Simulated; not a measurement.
Computed order of ionisation of moscovium. At each step one electron was removed from each of the four highest sub-shells of the ion before, moves of one valence electron (up to charge 6) and the configuration listed by NIST were tried, and the lowest configuration was kept. Method: Dirac Kohn-Sham, relativistic LDA (MacDonald-Vosko exchange, VWN5 correlation), spin-unpolarised, spherical densities, finite nucleus; Fermi nuclear charge, rms radius of each element as measured or else 0.836 A^(1/3) + 0.57 fm; computed with a radial shooting solver on a logarithmic mesh with Libxc functionals. Sub-shells are occupied by j as written (lower j first in brackets).

| species | lowest configuration found | margin to the next tried (eV) | IE (eV) |
|---|---|---|---|
| Mc14+ | [Rn] 5f14 6d(3/2: 1, 5/2: 0) | 58.716 | 239.55 |
| Mc15+ | [Rn] 5f14 | 59.694 | 319.65 |
| Mc16+ | [Hg] 5f14 6p(1/2: 2, 3/2: 3) | 53.607 | 341.45 |
| Mc17+ | [Hg] 5f14 6p(1/2: 2, 3/2: 2) | 56.659 | 363.49 |
| Mc18+ | [Hg] 5f14 6p(1/2: 2, 3/2: 1) | 59.840 | 385.75 |
| Mc19+ | [Hg] 5f14 6p(1/2: 2, 3/2: 0) | 63.170 | 474.85 |
| Mc20+ | [Hg] 5f(5/2: 6, 7/2: 7) 6p(1/2: 2, 3/2: 0) | 7.059 | 508.35 |
| Mc21+ | [Hg] 5f(5/2: 6, 7/2: 6) 6p(1/2: 2, 3/2: 0) | 2.511 | 540.27 |
| Mc22+ | [Hg] 5f(5/2: 6, 7/2: 6) 6p(1/2: 1, 3/2: 0) | 2.191 | 567.32 |
| Mc23+ | [Hg] 5f(5/2: 6, 7/2: 6) | 4.990 | 602.49 |
| Mc24+ | [Hg] 5f(5/2: 6, 7/2: 5) | 9.480 | 638.04 |
| Mc25+ | [Hg] 5f(5/2: 6, 7/2: 4) | 9.710 | 674.15 |
| Mc26+ | [Hg] 5f(5/2: 6, 7/2: 3) | 9.943 | 710.82 |
| Mc27+ | [Hg] 5f(5/2: 6, 7/2: 2) | 10.179 | 748.04 |

Spin polarisation and multiplet splitting are left out, so open shells lie too high by an amount that depends on their filling.

Timing: 15 timed runs behind this took 0.16 to 0.18 s of wall time each (median 0.17 s), on one thread (processor not recorded).
